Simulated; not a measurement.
Reactions of `Cl[SiH2]C1BN1`.

Computed with an electronic-structure code on PBE0-D4/def2-TZVP structures; ΔE is electronic, products minus reactants. CCSD(T)/CBS adds triple-zeta CCSD(T) − MP2 to the extrapolated MP2 energy (def2 sets, frozen cores). This one scheme is used for every species. DFT in def2-TZVPP. For Ge outer-core shells are correlated without core-valence functions, which leaves a few kJ/mol of doubt a bond. Scalar relativity is left out up to krypton. Each species was taken in one conformer, which may not be the lowest.

```csv
reaction,HF/CBS(def2) (kJ/mol),PBE0-D4 (kJ/mol),CCSD(T)/CBS(def2) (kJ/mol)
`Cl[SiH2]C1BN1` + `O[SiH2]F` → `F[SiH2]O[SiH2]Cl` + `B1CN1`,-139,-107,-115
`Cl[SiH2]C1BN1` → `Cl[SiH]1BCN1`,-3,1,2
`Cl[SiH2]C1BN1` + `CN[SiH3]` → `CN([SiH3])[SiH2]Cl` + `B1CN1`,-70,-67,-72
`Cl[SiH2]C1BN1` + `O[SiH2][SiH2]F` → `O[SiH2][SiH2][SiH2]Cl` + `FC1BN1`,189,147,174
`Cl[SiH2]C1BN1` + H₂ → `B1CN1` + `[SiH3]Cl`,-43,-16,-14
`Cl[SiH2]C1BN1` → `Cl[SiH2]B1CN1`,10,1,7
`Cl[SiH2]C1BN1` + `C[SiH2][SiH2]Cl` → `[SiH3]C1BN1` + `C[SiH2][SiH](Cl)Cl`,8,0,2
`Cl[SiH2]C1BN1` + `[NH2][GeH2][Cl]` → `Cl[SiH2][NH][GeH2][Cl]` + `B1CN1`,-75,-61,-66
`Cl[SiH2]C1BN1` + `N=C(O)CO` → `N=C(O)C[SiH2]Cl` + `OC1BN1`,-26,-34,-31
```

Largest T1 diagnostic: 0.014, for `[SiH3]C1BN1`.

Wall-clock times of runs on species here: PBE0-D4/def2-TZVP vibrational analysis (14 runs), 0.15 s to 7.8 min each. They ran on 2 to 4 threads of various AMD EPYC, Arm Neoverse and Intel Xeon processors (where recorded). Some shared hosts; development build.
